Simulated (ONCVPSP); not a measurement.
Scattering properties, ONCV potential for Li

```
Element                 : Li
Generator               : ONCVPSP 4.0.1
Type                    : optimised norm-conserving Vanderbilt (ONCV)
Functional              : LDA (Perdew-Zunger)
Relativity              : scalar-relativistic
Frozen core             : [He]
Valence charge          : 1
Reference configuration : 2s1
Partial waves           : 2s: rc 2.05 bohr, ncon 4, nbas 8, qcut 2.7 1/bohr, 2 projectors, debl 2.7 Ha; p scattering state at 0.04 Ha: rc 1.70 bohr, ncon 4, nbas 8, qcut 4.9 1/bohr, 2 projectors, debl 1.8 Ha
Local potential         : polynomial inside 1.25 bohr (lpopt 5, dvloc0 -1 Ha)
Core correction         : Teter function, fcfact 3, rcfact 1.6
```

The phase is arctan(r·R′/R) of the radial function R(r), unwrapped; energies in Ha, scanned from -2 to 5 Ha. A pole is an energy at which the radial function vanishes at the test radius. The pseudo phase is shifted by a multiple of π to meet the all-electron one at the reference energy, and phase errors are pseudo minus all-electron; the curves can meet again beyond the range given. Levels narrower than the energy grid can be missing from the lists of poles.

Problem. For each channel, where are the poles, and over which energies does the pseudopotential scatter like the atom?

Solution.

| channel | radius (bohr) | reference energy (Ha) | poles, all-electron | poles, pseudo | unbroken range about the reference energy with phases within 0.05 rad | phase error 1 Ha above the reference energy (rad) |
| --- | --- | --- | --- | --- | --- | --- |
| s | 2.08 | -0.11 | -1.86, 1.74 | 1.72, 4.15 | -1.5 to 3.2 | -0.008 |
| p | 1.73 | 0.04 | 1.89 | 1.89 | below 3.9 | +0.000 |

Note: no bound ghost flagged; GHOST(+) flagged for s at 116.9 eV.

Phases in the p channel:

```tsv
E (Ha)	all-electron	pseudo
-1.98	1.162	1.163
-1.80	1.135	1.135
-1.62	1.103	1.103
-1.44	1.063	1.063
-1.26	1.015	1.015
-1.08	0.953	0.954
-0.90	0.874	0.874
-0.72	0.767	0.767
-0.54	0.621	0.621
-0.36	0.416	0.416
-0.18	0.140	0.140
0.00	-0.194	-0.194
0.18	-0.527	-0.527
0.36	-0.800	-0.800
0.54	-1.002	-1.002
0.72	-1.148	-1.148
0.90	-1.256	-1.256
1.08	-1.339	-1.339
1.26	-1.406	-1.406
1.44	-1.460	-1.460
1.62	-1.508	-1.508
1.80	-1.550	-1.550
1.98	-1.590	-1.590
2.16	-1.628	-1.628
2.34	-1.666	-1.666
2.52	-1.707	-1.707
2.70	-1.752	-1.751
2.88	-1.804	-1.803
3.06	-1.867	-1.865
3.24	-1.949	-1.946
3.42	-2.063	-2.055
3.60	-2.232	-2.216
3.78	-2.496	-2.463
3.96	-2.901	-2.841
4.14	-3.385	-3.309
4.32	-3.779	-3.713
4.50	-4.033	-3.982
4.68	-4.193	-4.154
4.86	-4.300	-4.268
```

Cost: the ONCVPSP run behind this took 2 s of wall time on one thread (processor not recorded).
